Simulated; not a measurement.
Reactions of `CC[SiH2]C`.

Computed with an electronic-structure code on PBE0-D4/def2-TZVP structures; ΔE is electronic, products minus reactants. CCSD(T)/CBS is the MP2 limit (def2-TZVPP, def2-QZVPP) plus CCSD(T) − MP2 in def2-TZVPP, frozen cores. This one scheme is used for every species. Triplets are unrestricted, without spin–orbit coupling. def2 core potentials past Kr. For I, Sb outer-core shells are correlated without core-valence functions, which leaves a few kJ/mol of doubt a bond. Each species was taken in one conformer, which may not be the lowest.

Task: Order these by ΔE at CCSD(T)/CBS, lowest first. (Best estimate.)
A. `CC[SiH2]C` → `C[SiH2]C` + `[CH2]` (triplet)
B. `CC[SiH2]C` + `OB(O)S` → `CCSB(O)O` + `C[SiH3]`
C. `CC[SiH2]C` + `C=C(N)O` → `C/C=C(\N)O` + `CC[SiH3]`
D. `CC[SiH2]C` + `[SH][SbH2]` → `C[SiH2][S][SbH2]` + `CC`
E. `CC[SiH2]C` + HI → `CC[SiH2]I` + CH₄
F. `CC[SiH2]C` → `CC[Si]C` + H₂
G. `CC[SiH2]C` + PH₃ → `CC[SiH2]P` + CH₄
H. `CC[SiH2]C` + NH₃ → `CC[SiH2]N` + CH₄

Result: E (-1.06 eV), D (-0.81 eV), H (-0.54 eV), G (-0.30 eV), B (+0.31 eV), C (+0.46 eV), F (+2.61 eV), A (+4.40 eV).

Largest T1 diagnostic: 0.013, for `[SH][SbH2]`.

Wall times of runs on species here: CCSD(T)/def2-TZVPP single point (21 runs), 0.1 s to 4.4 min each. They ran on 2 to 4 threads of various AMD EPYC, Arm Neoverse and Intel Xeon processors (where recorded), plus one NVIDIA H100 GPU for one of the runs. Some shared hosts and GPUs; development build.
